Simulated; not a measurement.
The numbers below are computed, except where a source is named.
The table gives one normalised radial function P(r) = r R(r) of Rn46+ in [Kr] 4d4 (r in bohr). Level of theory: non-relativistic Kohn-Sham, TPSS, spin-polarised, spherical densities, point nucleus; open shells are filled with parallel spins first (spin-orbit coupling, left out, can overturn this in heavy ions); meta-GGA in the generalised Kohn-Sham scheme; relativity is left out, which matters for an element this heavy (a radial shooting solver on a logarithmic mesh with Libxc functionals).

| r | P |
|---|---|
| 0.0007532 | 0.0000 |
| 0.000973 | 0.0000 |
| 0.001257 | 0.0001 |
| 0.001624 | 0.0001 |
| 0.002097 | 0.0003 |
| 0.002709 | 0.0006 |
| 0.0035 | 0.0013 |
| 0.004521 | 0.0028 |
| 0.005839 | 0.0059 |
| 0.007543 | 0.0121 |
| 0.009744 | 0.0244 |
| 0.01259 | 0.0486 |
| 0.01626 | 0.0947 |
| 0.021 | 0.1791 |
| 0.02713 | 0.3268 |
| 0.03505 | 0.5695 |
| 0.04527 | 0.9362 |
| 0.05848 | 1.4306 |
| 0.07554 | 1.9954 |
| 0.09758 | 2.4844 |
| 0.126 | 2.6844 |
| 0.1628 | 2.4288 |
| 0.2103 | 1.7609 |
| 0.2717 | 0.9677 |
| 0.3509 | 0.3749 |
| 0.4533 | 0.0930 |
| 0.5856 | 0.0129 |
| 0.7564 | 0.0009 |
| 0.9771 | 0.0000 |
| 1.262 | 0.0000 |
| 1.63 | 0.0000 |

Which n and l does it have? It may be an empty orbital.

Answer. n = 3, l = 2: the number of nodes gives n - l - 1 = 0, the rise at small r (about r^(l+1)) gives l, and the extent must fit the shell. The curve is that of 3d up; the table hardly tells the two spins apart. 3d up: eigenvalue -5090.2 eV, 0 radial nodes, <r> = 0.150 bohr, 90 % of the charge inside 0.231 bohr.

The calculation behind this needed 0.19 s of wall time on one thread (processor not recorded).
